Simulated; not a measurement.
The numbers below are computed, except where a source is named.
Dy, 66 electrons, occupied as [Xe] 4f10 6s1 5d1 (not the ground configuration). Level of theory: scalar-relativistic Kohn-Sham, LDA (Slater exchange, Perdew-Zunger correlation), spin-polarised, spherical densities, finite nucleus; open shells are filled with parallel spins first (spin-orbit coupling, left out, can overturn this in heavy ions); Fermi nuclear charge, rms radius 5.2218 fm (a radial shooting solver on a logarithmic mesh with Libxc functionals).

X-ray form factor f0, the Fourier transform of the density (f0(0) = 66):

sin(theta)/lambda (1/angstrom),f0 (electrons)
0.05,64.726
0.1,61.861
0.15,58.500
0.2,54.984
0.25,51.461
0.3,48.075
0.4,42.049
0.5,37.073
0.6,32.923
0.8,26.382
1,21.739
1.25,18.014
1.5,15.639
2,12.085

Cost: the calculation behind this took 0.38 s of wall time on one thread of AMD EPYC 7R43. The host was shared with other jobs.
